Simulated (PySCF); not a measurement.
Al2(mu-OMe)2(OH)4 (C₂H₁₀Al₂O₆), SMILES C[O][Al]([OH])[OH].C[O][Al]([OH])[OH] (of the two monomers; the molecule is their bridged dimer), neutral, multiplicity 1.

Geometry: B3LYP-D3(BJ)/def2-SVP. The isomer is the one that the SMILES or the coordinates give; other isomers of the formula were not compared. Other conformers were not sampled.

Computed with PySCF with B3LYP-D3(BJ)/def2-SVP.

Frequencies are harmonic and unscaled.

```json
[
 {"mode": "1", "ν (cm⁻¹)": "52", "IR (km/mol)": "3.2", "moving atoms (share of kinetic energy)": "O 74 %, C 13 %, H 12 %"},
 {"mode": "2", "ν (cm⁻¹)": "73", "IR (km/mol)": "3.0", "moving atoms (share of kinetic energy)": "C 42 %, H 28 %, O 23 %"},
 {"mode": "3", "ν (cm⁻¹)": "83", "IR (km/mol)": "0.0", "moving atoms (share of kinetic energy)": "O 52 %, C 29 %, H 19 %"},
 {"mode": "4", "ν (cm⁻¹)": "94", "IR (km/mol)": "12.6", "moving atoms (share of kinetic energy)": "O 81 %, H 17 %"},
 {"mode": "5", "ν (cm⁻¹)": "119", "IR (km/mol)": "0.0", "moving atoms (share of kinetic energy)": "H 71 %, O 15 %, C 13 %"},
 {"mode": "6", "ν (cm⁻¹)": "125", "IR (km/mol)": "1.9", "moving atoms (share of kinetic energy)": "H 86 %, O 10 %"},
 {"mode": "7", "ν (cm⁻¹)": "138", "IR (km/mol)": "0.0", "moving atoms (share of kinetic energy)": "H 48 %, C 27 %, O 25 %"},
 {"mode": "8", "ν (cm⁻¹)": "169", "IR (km/mol)": "8.6", "moving atoms (share of kinetic energy)": "C 51 %, H 34 %, O 12 %"},
 {"mode": "9", "ν (cm⁻¹)": "172", "IR (km/mol)": "0.0", "moving atoms (share of kinetic energy)": "O 82 %, H 15 %"},
 {"mode": "10", "ν (cm⁻¹)": "197", "IR (km/mol)": "24.9", "moving atoms (share of kinetic energy)": "O 71 %, C 11 %, H 9 %, Al 9 %"},
 {"mode": "11", "ν (cm⁻¹)": "206", "IR (km/mol)": "0.0", "moving atoms (share of kinetic energy)": "O 54 %, H 22 %, Al 21 %"},
 {"mode": "12", "ν (cm⁻¹)": "211", "IR (km/mol)": "0.0", "moving atoms (share of kinetic energy)": "O 46 %, H 39 %, Al 12 %"},
 {"mode": "13", "ν (cm⁻¹)": "235", "IR (km/mol)": "66.1", "moving atoms (share of kinetic energy)": "O 55 %, H 27 %, Al 17 %"},
 {"mode": "14", "ν (cm⁻¹)": "276", "IR (km/mol)": "342.0", "moving atoms (share of kinetic energy)": "H 85 %, O 14 %"},
 {"mode": "15", "ν (cm⁻¹)": "291", "IR (km/mol)": "0.0", "moving atoms (share of kinetic energy)": "H 80 %, O 16 %"},
 {"mode": "16", "ν (cm⁻¹)": "298", "IR (km/mol)": "28.8", "moving atoms (share of kinetic energy)": "H 90 %, O 8 %"},
 {"mode": "17", "ν (cm⁻¹)": "305", "IR (km/mol)": "0.0", "moving atoms (share of kinetic energy)": "H 62 %, O 35 %"},
 {"mode": "18", "ν (cm⁻¹)": "341", "IR (km/mol)": "0.0", "moving atoms (share of kinetic energy)": "Al 67 %, O 20 %"},
 {"mode": "19", "ν (cm⁻¹)": "348", "IR (km/mol)": "69.6", "moving atoms (share of kinetic energy)": "O 71 %, H 15 %, Al 12 %"},
 {"mode": "20", "ν (cm⁻¹)": "352", "IR (km/mol)": "0.0", "moving atoms (share of kinetic energy)": "O 36 %, Al 36 %, C 15 %, H 13 %"},
 {"mode": "21", "ν (cm⁻¹)": "487", "IR (km/mol)": "0.0", "moving atoms (share of kinetic energy)": "O 44 %, C 29 %, H 14 %, Al 12 %"},
 {"mode": "22", "ν (cm⁻¹)": "548", "IR (km/mol)": "0.0", "moving atoms (share of kinetic energy)": "O 77 %, H 12 %, Al 12 %"},
 {"mode": "23", "ν (cm⁻¹)": "558", "IR (km/mol)": "282.0", "moving atoms (share of kinetic energy)": "H 46 %, O 26 %, Al 21 %"},
 {"mode": "24", "ν (cm⁻¹)": "565", "IR (km/mol)": "249.9", "moving atoms (share of kinetic energy)": "Al 38 %, H 29 %, O 24 %, C 9 %"},
 {"mode": "25", "ν (cm⁻¹)": "576", "IR (km/mol)": "0.0", "moving atoms (share of kinetic energy)": "H 77 %, O 18 %"},
 {"mode": "26", "ν (cm⁻¹)": "618", "IR (km/mol)": "280.8", "moving atoms (share of kinetic energy)": "H 59 %, O 37 %"},
 {"mode": "27", "ν (cm⁻¹)": "625", "IR (km/mol)": "0.0", "moving atoms (share of kinetic energy)": "H 70 %, O 30 %"},
 {"mode": "28", "ν (cm⁻¹)": "636", "IR (km/mol)": "221.8", "moving atoms (share of kinetic energy)": "O 67 %, H 28 %"},
 {"mode": "29", "ν (cm⁻¹)": "807", "IR (km/mol)": "364.2", "moving atoms (share of kinetic energy)": "O 48 %, Al 40 %, H 12 %"},
 {"mode": "30", "ν (cm⁻¹)": "829", "IR (km/mol)": "0.0", "moving atoms (share of kinetic energy)": "O 46 %, Al 44 %, H 9 %"},
 {"mode": "31", "ν (cm⁻¹)": "910", "IR (km/mol)": "0.0", "moving atoms (share of kinetic energy)": "Al 49 %, O 45 %"},
 {"mode": "32", "ν (cm⁻¹)": "923", "IR (km/mol)": "249.5", "moving atoms (share of kinetic energy)": "Al 51 %, O 42 %"},
 {"mode": "33", "ν (cm⁻¹)": "1103", "IR (km/mol)": "580.9", "moving atoms (share of kinetic energy)": "O 52 %, C 44 %"},
 {"mode": "34", "ν (cm⁻¹)": "1158", "IR (km/mol)": "0.0", "moving atoms (share of kinetic energy)": "O 58 %, C 37 %"},
 {"mode": "35", "ν (cm⁻¹)": "1181", "IR (km/mol)": "3.3", "moving atoms (share of kinetic energy)": "H 77 %, C 18 %"},
 {"mode": "36", "ν (cm⁻¹)": "1183", "IR (km/mol)": "0.0", "moving atoms (share of kinetic energy)": "H 74 %, C 18 %"},
 {"mode": "37", "ν (cm⁻¹)": "1209", "IR (km/mol)": "0.0", "moving atoms (share of kinetic energy)": "H 73 %, C 19 %"},
 {"mode": "38", "ν (cm⁻¹)": "1210", "IR (km/mol)": "8.3", "moving atoms (share of kinetic energy)": "H 73 %, C 19 %"},
 {"mode": "39", "ν (cm⁻¹)": "1465", "IR (km/mol)": "0.4", "moving atoms (share of kinetic energy)": "H 88 %, C 9 %"},
 {"mode": "40", "ν (cm⁻¹)": "1469", "IR (km/mol)": "0.0", "moving atoms (share of kinetic energy)": "H 88 %, C 10 %"},
 {"mode": "41", "ν (cm⁻¹)": "1476", "IR (km/mol)": "0.0", "moving atoms (share of kinetic energy)": "H 96 %"},
 {"mode": "42", "ν (cm⁻¹)": "1476", "IR (km/mol)": "8.7", "moving atoms (share of kinetic energy)": "H 97 %"},
 {"mode": "43", "ν (cm⁻¹)": "1483", "IR (km/mol)": "6.1", "moving atoms (share of kinetic energy)": "H 96 %"},
 {"mode": "44", "ν (cm⁻¹)": "1484", "IR (km/mol)": "0.0", "moving atoms (share of kinetic energy)": "H 96 %"},
 {"mode": "45", "ν (cm⁻¹)": "3028", "IR (km/mol)": "100.8", "moving atoms (share of kinetic energy)": "H 98 %"},
 {"mode": "46", "ν (cm⁻¹)": "3029", "IR (km/mol)": "0.0", "moving atoms (share of kinetic energy)": "H 98 %"},
 {"mode": "47", "ν (cm⁻¹)": "3121", "IR (km/mol)": "0.0", "moving atoms (share of kinetic energy)": "H 90 %, C 10 %"},
 {"mode": "48", "ν (cm⁻¹)": "3121", "IR (km/mol)": "36.8", "moving atoms (share of kinetic energy)": "H 90 %, C 10 %"},
 {"mode": "49", "ν (cm⁻¹)": "3131", "IR (km/mol)": "0.0", "moving atoms (share of kinetic energy)": "H 90 %, C 10 %"},
 {"mode": "50", "ν (cm⁻¹)": "3131", "IR (km/mol)": "20.2", "moving atoms (share of kinetic energy)": "H 90 %, C 10 %"},
 {"mode": "51", "ν (cm⁻¹)": "3928", "IR (km/mol)": "156.6", "moving atoms (share of kinetic energy)": "H 94 %"},
 {"mode": "52", "ν (cm⁻¹)": "3928", "IR (km/mol)": "0.0", "moving atoms (share of kinetic energy)": "H 94 %"},
 {"mode": "53", "ν (cm⁻¹)": "3933", "IR (km/mol)": "126.8", "moving atoms (share of kinetic energy)": "H 94 %"},
 {"mode": "54", "ν (cm⁻¹)": "3934", "IR (km/mol)": "0.0", "moving atoms (share of kinetic energy)": "H 94 %"}
]
```
